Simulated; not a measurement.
Species: bis(ethenyl)borinic acid, C4H7BO, net charge 0, singlet state. 
Coordinates optimised at B3LYP-D3(BJ)/def2-TZVP:
```xyz
13

C      2.5346    -0.3157    -0.0898
C      1.3031    -0.8205     0.0139
B      0.0180     0.0561     0.0729
O      0.1773     1.4135     0.0237
C     -1.4010    -0.5974     0.1721
C     -2.5428     0.0124    -0.1508
H      3.4202    -0.9404    -0.1343
H      2.6957     0.7557    -0.1338
H      1.2014    -1.9029     0.0539
H     -0.6462     1.9041     0.1098
H     -1.4667    -1.6380     0.4833
H     -3.5074    -0.4801    -0.1001
H     -2.5683     1.0397    -0.5058
```

Basis-set convergence of Hartree-Fock and MP2 correlation energies (hartree) with the program. Correlated levels leave the core frozen unless marked. No spin-orbit coupling. No relativistic terms.

The Hartree-Fock reference is unstable (checked in the largest basis), which strains HF and MP2. 

```tsv
basis	functions	E(HF)	E(corr, MP2)
cc-pVDZ	119	-255.13835	-0.79345
cc-pVTZ	278	-255.21216	-0.97901
cc-pVQZ	540	-255.22947	-1.04422
```

Extrapolating the two largest sets (X = 3 and 4) as X^-3: E(corr) = (64·(-1.04422) - 27·(-0.97901))/37 = -1.0918 Eh, an estimate of the basis-set limit. The largest set recovers 95.6 % of it, the smallest 72.7 %.
